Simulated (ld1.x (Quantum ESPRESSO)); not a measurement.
Cutoff test, La, TM

ld1.x (Quantum ESPRESSO) 7.5 input, shortened:

```
&input
   title='La', zed=57., rel=1, dft='PBE', iswitch=3,
   config='[Xe] 4f0 5d1 6s2 6p0'
 /
 &inputp
   pseudotype=2, tm=.true., lloc=0,
   nlcc=.true., new_core_ps=.true., rcore=0.60
 /
4
5P  2  1   6.00   0.00  2.80  2.80  0.0
5D  3  2   1.00   0.00  2.85  2.85  0.0
4F  4  3   0.00   0.00  0.90  0.90  0.0
5S  1  0   2.00   0.00  2.00  2.00  0.0
 &test
   configts(1)='4f0 5s2 5p6 5d1 6s2 6p0'
 /
```

Occupied shells without a wave of their own: 6s. They enter only through the test configuration that unscreens the potential, and ld1.x also counts them in the model core charge.

The pseudo-atom Hamiltonian at the reference potential is diagonalised in spherical Bessel functions j_l(qr) that vanish at 20 bohr, with q² up to the cutoff. All-electron valence levels (Ry): 5p -1.6464, 6p -0.0993, 5d -0.2271, 4f -0.3194, 5s -2.8609, 6s -0.2704.

Q: How do the lowest levels (Ry) of each channel move with the cutoff, and are there ghosts?

A:

```csv
cutoff (Ry),p #1,p #2,p #3,d #1,d #2,f #1,f #2,s #1,s #2,s #3,Σ f·Δε (mRy)
8,-1.6361,-0.0991,0.0445,-0.2124,0.0402,0.0887,0.1924,-2.6722,-0.2588,0.0026,504.3
15,-1.6457,-0.1006,0.0440,-0.2270,0.0391,0.0887,0.1919,-2.8333,-0.2785,-0.0008,70.7
25,-1.6464,-0.1014,0.0437,-0.2271,0.0391,0.0887,0.1918,-2.8470,-0.2826,-0.0016,30.5
40,-1.6464,-0.1014,0.0437,-0.2271,0.0391,0.0887,0.1918,-2.8599,-0.2836,-0.0018,2.5
55,-1.6464,-0.1015,0.0437,-0.2271,0.0391,0.0887,0.1917,-2.8604,-0.2837,-0.0018,1.1
80,-1.6464,-0.1015,0.0437,-0.2271,0.0391,0.0886,0.1913,-2.8609,-0.2838,-0.0018,0.1
400,-1.6464,-0.1015,0.0437,-0.2271,0.0391,-0.3191,0.0891,-2.8609,-0.2838,-0.0018,0.0
```

Result: no extra level below or beside the all-electron valence levels (p, d, f, s tested); 10 mRy is reached at 35 Ry and 1 mRy at 60 Ry.

The cutoffs count occupied waves only; the empty 4f level needs 300 Ry at the loose tolerance. ld1.x takes every shell without a wave as core, so the model core holds the 6s electrons as well and exchange and correlation see them twice. This cancels in the reference configuration, but the file is broken for other ones, and its errors say nothing about a proper core correction. Its largest configuration-test error is -1700 meV.

The run behind this took 3.9 s of wall time on one thread (processor not recorded).
